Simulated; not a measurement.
Reaction (redistribution): `[NH2][Mo](=[O])(=[O])[F]` + `[Cl][Al]1[CH]=[CH]1` → `[NH2][Mo](=[O])(=[O])[Cl]` + `[F][Al]1[CH]=[CH]1`

Isolated molecules relaxed with PBE0-D4/def2-TZVP; ΔE leaves out vibrations. CCSD(T)/CBS is the MP2 limit (def2-TZVPP, def2-QZVPP) plus CCSD(T) − MP2 in def2-TZVPP, frozen cores. DFT in def2-TZVPP. Elements past krypton have def2 core potentials. For Mo outer-core shells are correlated without core-valence functions, which leaves a few kJ/mol of doubt a bond. Each species was taken in one conformer, which may not be the lowest.

CCSD(T)/CBS gives -29.8 kJ/mol.

**Question.** Another level gave -16.5 kJ/mol. Which?
A. revPBE/def2-TZVPP
B. BHLYP-D4/def2-TZVPP
C. CCSD(T)/def2-TZVPP
D. BLYP/def2-TZVPP

**Answer.** D. BLYP -16.5, revPBE -12.0, CCSD(T)/def2-TZVPP -27.7, BHLYP-D4 -21.3 kJ/mol.

**Question.** What do rigid-rotor, harmonic-oscillator terms from PBE0-D4/def2-TZVP frequencies (298.15 K, 1 bar) make of the CCSD(T)/CBS value? (An estimate is asked.)

**Answer.** The program gave: ΔZPE = +0.1 kJ/mol, ΔH = -29.5 kJ/mol, ΔS = -1 J/(mol·K), ΔG = -29.4 kJ/mol.

Largest T1 diagnostic among the species: 0.024, so the coupled-cluster value is less sure than usual.

The D4 term adds −3.1 kJ/mol with B3LYP and −1.6 kJ/mol with PBE0; it sums over pairs of atoms, weighted by their polarisabilities, and B3LYP, whose exchange is more repulsive, gets the larger term. Leaving LDA and LC-ωPBE aside and taking each functional with its dispersion term where it has one, the values, not all of them listed here, spread over 14.4 kJ/mol, from B2PLYP to ωB97X-V. At CCSD(T), def2-SVP lies +8.7 kJ/mol from the extrapolated value and def2-TZVPP +2.1 kJ/mol.

B3LYP here is the variant with VWN-RPA as its local correlation; programs differ in this.

CCSD(T)/CBS has its own doubt, a few kJ/mol and more with outer-core shells, so smaller differences from it don't rank the levels.

Wall times of runs on species here (6 to 7 atoms): LC-wPBE/def2-TZVPP single point (3 runs), 2.2 to 2.7 s each; BHLYP-D4/def2-TZVPP single point (4 runs), 2.5 to 3.1 s each; CCSD(T)/def2-SVP single point (4 runs), 1.2 to 9 s each; MP2/def2-QZVPP single point (4 runs), 12 to 15 s each; PBE0-D4/def2-TZVP relaxation (4 runs), 16 to 19 s each; PBE0-D4/def2-TZVP vibrational analysis (4 runs), 65 s to 1.7 min each. They ran on 2 to 4 threads of Arm Neoverse V1 (where recorded). Some hosts were shared, so the times are rough. The program was a development build.
